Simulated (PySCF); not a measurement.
All values below come from TPSSh-D3(BJ)/def2-TZVP // PBE0-D3(BJ)/def2-SVP run with PySCF 2.14.0. Isolated molecules, 0 K electronic values unless said otherwise. One relaxed conformer stands for a flexible species; it need not be the lowest. Delta-SCF ions had no search for a lower state. Excitations are Tamm–Dancoff values on a coarser integration grid. The basis has no diffuse functions, so Rydberg states are missing or too high.

Reference species (SMILES): `C(C([SiH3])(CC)CC)C` (neutral, multiplicity 1).

The HOMO–LUMO gap is 7.91 eV and the S1 excitation (TDA) comes out as 7.56 eV. The S1–T1 gap (TDA) comes out as 0.52 eV and the vertical ionisation energy (Delta-SCF) is 9.30 eV.

After one change: the HOMO–LUMO gap rises by 0.34 eV; the S1 excitation (TDA) rises by 0.27 eV; the S1–T1 gap (TDA) drops by 0.41 eV; the vertical ionisation energy (Delta-SCF) rises by 0.35 eV.

Problem. What was changed between the two runs? The new species is one of these.
(A) `CCC([SiH3])([SiH3])CC` (C–C–C–Si torsion 56°, Si–C–C–C torsion 58°)
(B) `CCC(CC)(CC)CC`
(C) `CCC([SiH3])([SiH3])[SiH3]` (C–C–C–Si torsion 62°)

Solution. B, `CCC(CC)(CC)CC`
